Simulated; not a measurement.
Species: Ts. Configuration: [Rn] 5f14 6d10 7s2 7p5 (a chosen configuration; the ground configuration is not known). Method: scalar-relativistic Kohn-Sham, r2SCAN, spin-unpolarised, spherical densities, finite nucleus; meta-GGA in the generalised Kohn-Sham scheme; Fermi nuclear charge, rms radius 6.13 fm (estimated from 0.836 A^(1/3) + 0.57 fm); computed with a radial shooting solver on a logarithmic mesh with Libxc functionals.

Normalised radial functions P(r) = r R(r), r in bohr:

r	5d	6s	6p
0.0009489	0.0001	0.1837	0.0076
0.001307	0.0002	0.2042	0.0121
0.001785	0.0005	0.2197	0.0192
0.002458	0.0011	0.2261	0.0304
0.003386	0.0025	0.2161	0.0476
0.004625	0.0055	0.1824	0.0726
0.00637	0.0121	0.1146	0.1089
0.008702	0.0259	0.0121	0.1554
0.01198	0.0549	-0.1221	0.2101
0.0165	0.1117	-0.2519	0.2566
0.02255	0.2106	-0.3103	0.2634
0.03105	0.3693	-0.2191	0.1862
0.04242	0.5615	0.0436	0.0019
0.05841	0.7003	0.3552	-0.2445
0.08044	0.5838	0.3867	-0.3564
0.1099	0.0651	-0.0473	-0.1279
0.1513	-0.6853	-0.5532	0.3390
0.2084	-0.9306	-0.2937	0.4406
0.2847	-0.1280	0.5743	-0.1508
0.3921	1.1603	0.6715	-0.6888
0.5357	1.6082	-0.4570	-0.1854
0.7377	1.0318	-1.3451	0.8658
1.016	0.3462	-1.0436	1.1931
1.388	0.0613	-0.3931	0.7394
1.911	0.0045	-0.0692	0.2405
2.632	0.0001	-0.0052	0.0405
3.596	0.0000	-0.0002	0.0034
4.952	0.0000	0.0000	0.0001
6.765	0.0000	0.0000	0.0000
9.316	0.0000	0.0000	0.0000

5d: eigenvalue -376.48 eV, 2 radial nodes at r = 0.113, 0.294 bohr, <r> = 0.544 bohr, 90 % of the charge inside 0.780 bohr. 6s: eigenvalue -208.66 eV, 5 radial nodes at r = 0.00898, 0.0406, 0.107, 0.233, 0.481 bohr, <r> = 0.824 bohr, 90 % of the charge inside 1.16 bohr. 6p: eigenvalue -105.28 eV, 4 radial nodes at r = 0.0425, 0.120, 0.268, 0.567 bohr, <r> = 1.03 bohr, 90 % of the charge inside 1.45 bohr.

Cost: the run behind this took 0.18 s on one thread of Arm Neoverse V2. The host was shared, so the time is rough.
